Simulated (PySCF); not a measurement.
H3Al, charge -1, doublet, geometry from GFN2-xTB (such geometries of metal compounds can be far from the true shape) (a state made from the parent by changing its charge; the spin is typed, not shown lowest).

Here is a job for PySCF.
```python
from pyscf import gto, scf, dft, solvent

mol = gto.Mole()
mol.atom = '''
    Al   -0.130447   -0.018369    0.055497
    H     1.178982   -0.350563    1.059666
    H     0.258353    1.528535   -0.482308
    H     0.258476   -0.939168   -1.298822
'''
mol.basis = 'def2-svp'
mol.charge = -1
mol.spin = 1
mol.verbose = 3
mol.build()

mf = dft.UKS(mol)
mf.xc = 'pbe'
mf = mf.PCM()
mf.with_solvent.method = 'IEF-PCM'
mf.with_solvent.eps = 2.3741
mf.kernel()
```

### Question
Predict the HOMO energy from PBE/def2-SVP, IEF-PCM(toluene) run with PySCF.

### Answer
-1.49 eV

### Question
What is the computed total energy (PBE/def2-SVP, IEF-PCM(toluene))?

### Answer
-244.0193 Eh

### Question
Predict the Mulliken (on the basis functions themselves) charges in atom order from PBE/def2-SVP, IEF-PCM(toluene).

### Answer
Al1 -0.26, H2 -0.25, H3 -0.25, H4 -0.25

### Question
Estimate the number of basis functions that PBE/def2-SVP, IEF-PCM(toluene) returns for this input.

### Answer
33

### Question
Give the <S^2> at the level PBE/def2-SVP, IEF-PCM(toluene).

### Answer
0.751

### Question
Estimate the nuclear repulsion energy that PBE/def2-SVP, IEF-PCM(toluene) returns for this input.

### Answer
12.8716 Eh

These values belong to the state on which the SCF converged, which isn't shown to be the lowest.
